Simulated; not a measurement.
Species: Ra+. Configuration: [Rn] 5f1 (not the ground configuration). Method: Dirac Kohn-Sham, PBE, spin-unpolarised, spherical densities, point nucleus; open shells are shared between the two j in proportion to 2j + 1; computed with a radial shooting solver on a logarithmic mesh with Libxc functionals.

X-ray form factor f0, the Fourier transform of the density (f0(0) = 87):

| sin(theta)/lambda (1/angstrom) | f0 (electrons) |
|---|---|
| 0.05 | 85.521 |
| 0.1 | 82.330 |
| 0.15 | 78.242 |
| 0.2 | 73.837 |
| 0.25 | 69.580 |
| 0.3 | 65.667 |
| 0.4 | 58.860 |
| 0.5 | 53.036 |
| 0.6 | 47.934 |
| 0.8 | 39.651 |
| 1 | 33.400 |
| 1.25 | 27.315 |
| 1.5 | 22.577 |
| 2 | 16.642 |

The calculation behind this took 0.24 s (wall time) on one thread (processor not recorded).
